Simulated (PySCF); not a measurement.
Intended: propylene carbonate (C4H6O3), singlet, at a GFN2-xTB geometry, CCSD/STO-3G in PySCF.

Here is a job for PySCF.
```python
from pyscf import gto, scf, cc

mol = gto.M(
    atom='''
C     2.21962045   -0.20119725    0.32306914
C     0.98163898   -0.30214099   -0.55771797
C     0.00068743   -1.41056655   -0.11302139
O    -1.14775836   -0.70655632    0.31379241
C    -0.99913214    0.61285870    0.09602670
O    -1.82020526    1.42927110    0.34772876
O     0.19791475    0.87896721
H     1.93226486   -0.08500498    1.36560091
H     2.80798888    0.66293656    0.02789304
H     2.82287087   -1.09801268    0.21288145
H     1.27127867   -0.40860893   -1.60890713
H    -0.27919273   -2.08336269   -0.92859904
H     0.38829187   -1.99512678    0.72553141
''',
    basis='sto-3g',
    charge=0,
    spin=0,
    verbose=4,
)

mf = scf.RHF(mol)
mf.kernel()

mycc = cc.CCSD(mf)
mycc.kernel()
print('E(CCSD) = %.10f' % mycc.e_tot)
```

What the program printed (banner, timings and long lists left out):

```
Traceback (most recent call last):
  File "input.py", line 3, in <module>
  File "site-packages/pyscf/gto/mole.py", line 119, in M
  File "site-packages/pyscf/gto/mole.py", line 2558, in build
  File "site-packages/pyscf/gto/mole.py", line 394, in format_atom
  File "site-packages/pyscf/gto/mole.py", line 394, in <listcomp>
  File "site-packages/pyscf/gto/mole.py", line 372, in str2atm
ValueError: Coordinates error in O     0.19791475    0.87896721
```

Question: Diagnose this run.

Answer: The z coordinate of atom 7 was lost. The program stops before any SCF cycle: `ValueError: Coordinates error in O     0.19791475    0.87896721`. Mend: give three coordinates.
```diff
     atom='''
-C     2.21962045   -0.20119725    0.32306914
-C     0.98163898   -0.30214099   -0.55771797
-C     0.00068743   -1.41056655   -0.11302139
-O    -1.14775836   -0.70655632    0.31379241
-C    -0.99913214    0.61285870    0.09602670
-O    -1.82020526    1.42927110    0.34772876
-O     0.19791475    0.87896721
-H     1.93226486   -0.08500498    1.36560091
-H     2.80798888    0.66293656    0.02789304
-H     2.82287087   -1.09801268    0.21288145
-H     1.27127867   -0.40860893   -1.60890713
-H    -0.27919273   -2.08336269   -0.92859904
-H     0.38829187   -1.99512678    0.72553141
+C     2.219620   -0.201197    0.323069
+C     0.981639   -0.302141   -0.557718
+C     0.000687   -1.410567   -0.113021
+O    -1.147758   -0.706556    0.313792
+C    -0.999132    0.612859    0.096027
+O    -1.820205    1.429271    0.347729
+O     0.197915    0.878967   -0.447089
+H     1.932265   -0.085005    1.365601
+H     2.807989    0.662937    0.027893
+H     2.822871   -1.098013    0.212881
+H     1.271279   -0.408609   -1.608907
+H    -0.279193   -2.083363   -0.928599
+H     0.388292   -1.995127    0.725531
 ''',
```
The mended run converges to -375.07998 Eh.
